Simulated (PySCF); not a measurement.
Match each property card to its molecule.

Structures:
1. `CSc1ccpc(Cl)p1`
2. `C=C[Si@@H]1C=CC(F)=C1`
3. `C[Si@@H](N)NC=O`
4. `c1c([nH+]c(C#N)cc1)C`
5. `CC(C)/C=C\C(=O)Cl`

Card P (geometry GFN2-xTB):
- Rotational constants A, B, C: 3.237, 1.267, 0.916 GHz
- Static isotropic polarisability (CAM-B3LYP/def2-SVPD): 87.3 au
- HOMO energy (CAM-B3LYP/def2-SVPD): -14.17 eV
- Isotropic shieldings of nuclei other than C and H, by class (GIAO PBE0/pcSseg-1): -97 (1 N), 50 (1 N) ppm
- Strongest line among the 8 lowest singlet transitions (TDDFT CAM-B3LYP/def2-SVPD): S4 at 6.89 eV (180 nm, f = 0.268)
- Point group: Cs

Card Q (geometry GFN2-xTB):
- Rotational constants A, B, C: 1.545, 0.591, 0.428 GHz
- Static isotropic polarisability (CAM-B3LYP/def2-SVPD): 149.3 au
- Lowest singlet excitation (TDDFT CAM-B3LYP/def2-SVPD): 3.60 eV (345 nm, f = 0.033)
- Point group: Cs
- Isotropic shieldings of nuclei other than C and H, by class (GIAO PBE0/pcSseg-1): 90 (1 P), 101 (1 P), 403 (1 S), 601 (1 Cl) ppm
- HOMO energy (CAM-B3LYP/def2-SVPD): -7.56 eV

Card R (geometry GFN2-xTB):
- Rotational constants A, B, C: 4.787, 2.037, 1.593 GHz
- Static isotropic polarisability (CAM-B3LYP/def2-SVPD): 68.2 au
- Lowest triplet excitation (Tamm–Dancoff) (TDA CAM-B3LYP/def2-SVPD): 5.15 eV
- Strongest line among the 8 lowest singlet transitions (TDDFT CAM-B3LYP/def2-SVPD): S3 at 7.19 eV (173 nm, f = 0.081)
- Lowest singlet excitation (TDDFT CAM-B3LYP/def2-SVPD): 5.65 eV (219 nm, f = 0.001)
- HOMO energy (CAM-B3LYP/def2-SVPD): -8.92 eV

Card S (geometry GFN2-xTB):
- Rotational constants A, B, C: 4.160, 0.757, 0.727 GHz
- Static isotropic polarisability (PBE0/def2-SVPD): 94.2 au
- Lowest triplet excitation (Tamm–Dancoff) (TDA PBE0/def2-SVPD): 3.53 eV
- 13C chemical shifts (computed TMS as zero) by class (GIAO PBE0/pcSseg-1): 176.7 (1 C), 174.6 (1 C), 129.1 (1 C), 33.0 (1 C), 23.7 (2 C) ppm
- Isotropic shieldings of nuclei other than C and H, by class (GIAO PBE0/pcSseg-1): -230 (1 O), 444 (1 Cl) ppm
- HOMO energy (PBE0/def2-SVPD): -8.27 eV

Card T (geometry GFN2-xTB):
* Rotational constants A, B, C: 3.183, 1.143, 0.989 GHz
* Static isotropic polarisability (CAM-B3LYP/def2-SVPD): 91.4 au
* Lowest singlet excitation (TDDFT CAM-B3LYP/def2-SVPD): 4.44 eV (279 nm, f = 0.044)
* Strongest line among the 8 lowest singlet transitions (TDDFT CAM-B3LYP/def2-SVPD): S7 at 6.81 eV (182 nm, f = 0.067)
* Dipole moment (CAM-B3LYP/def2-SVPD): 1.95 D

Each SMILES stands for a single optimised conformer of the isolated species, non-relativistic unless stated. Electronic properties by PySCF. NMR classes are plain means over equivalent atoms (diastereotopic ones count apart unless rotation or inversion swaps them), as if these changed places fast.

Task: Which card belongs to which structure?

Result: P = 4, Q = 1, R = 3, S = 5, T = 2. What ties each card to its structure:
- 1 (card Q), C5H5ClP2S, monoisotopic mass 193.9 u, 9 heavy atoms: an asymmetric top with C = 0.428 GHz, the lowest such constant on the cards; polarisability 149.3 au for 98 electrons.
- 2 (card T), C6H7FSi, monoisotopic mass 126.0 u, 8 heavy atoms: an asymmetric top with C = 0.989 GHz; polarisability 91.4 au for 66 electrons; dipole 1.95 D.
- 3 (card R), C2H8N2OSi, monoisotopic mass 104.0 u, 6 heavy atoms: an asymmetric top with C = 1.593 GHz, the highest such constant on the cards; polarisability 68.2 au for 56 electrons.
- 4 (card P), [C7H7N2]+, monoisotopic mass 119.1 u, 9 heavy atoms: a HOMO at -14.17 eV for the only species of charge +1; an asymmetric top with C = 0.916 GHz; polarisability 87.3 au for 62 electrons.
- 5 (card S), C6H9ClO, monoisotopic mass 132.0 u, 8 heavy atoms: 6 C in 5 classes; the least shielded carbon (176.7 ppm) is an alkene CH carbon; an asymmetric top with C = 0.727 GHz; polarisability 94.2 au for 70 electrons.

Wall times: TDDFT PBE0/def2-SVPD (17 atoms), 40 s; PBE0/pcSseg-1 NMR shielding (3 runs, 14 to 17 atoms), 31 s to 1.7 min each; TDDFT CAM-B3LYP/def2-SVPD (4 runs, 14 to 16 atoms), 59 s to 3 min each. They ran on one thread of various Arm Neoverse and Intel Xeon processors (where recorded). The times give a sense of scale, and aren't a controlled comparison. Some hosts were shared with other jobs.
